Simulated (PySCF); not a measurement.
Geometries of 2 isomers of C4H9NSi, from PBE0-D3(BJ)/def2-SVP geometry optimisation, gas phase in PySCF 2.14.0. One conformer each, no zero-point energy, no frequencies.

**Question.** Which is lower in electronic energy at this level?
A.
```xyz
15
angstrom
C      2.843   -0.294    0.051
N      1.916   -0.232   -0.801
Si     0.571    0.899   -0.764
C     -1.024   -0.048   -0.657
C     -1.544   -0.497    0.688
C     -2.239    0.606   -0.038
H      3.644   -1.054   -0.040
H      2.937    0.378    0.933
H      0.641    1.823    0.425
H      0.649    1.700   -2.021
H     -1.225   -0.727   -1.493
H     -2.032   -1.474    0.740
H     -0.966   -0.243    1.582
H     -3.211    0.398   -0.493
H     -2.142    1.623    0.353
```
B.
```xyz
15
angstrom
Si    -0.003   -0.004    0.175
C     -0.010   -0.007    2.051
N     -0.014   -0.013    3.211
C      1.791   -0.013   -0.357
H      1.864   -0.044   -1.456
H      2.318   -0.890    0.047
H      2.312    0.891   -0.006
C     -0.891    1.553   -0.366
H     -0.885    1.633   -1.464
H     -0.400    2.449    0.044
H     -1.938    1.550   -0.026
C     -0.904   -1.554   -0.365
H     -1.934   -1.566    0.020
H     -0.390   -2.455    0.001
H     -0.948   -1.606   -1.465
```

**Answer.** B. That is Si(CN)Me3 (`C[Si](C)(C)C#N`), 43.5 kcal/mol below the other.

| SMILES | atoms numbered as above | E (Eh) | relative (kcal/mol) | relative (kJ/mol) | dipole (D) |
| --- | --- | --- | --- | --- | --- |
| C[Si](C)(C)C#N | – | -501.50134 | 0.0 | 0.0 | 4.21 |
| C=N[SiH2]C1CC1 | [CH2:1]=[N:2][SiH2:3][CH:4]1[CH2:5][CH2:6]1 | -501.43199 | 43.5 | 182.1 | 1.19 |

Time and hardware: of two timed runs behind this (PBE0-D3(BJ)/def2-SVP geometry optimisation; inputs of 15 atoms), the shorter took 28 s of wall time and the longer 2.5 min, on one thread of Intel Xeon 6975P-C (where recorded). Some hosts were shared with other jobs, which can slow a run.
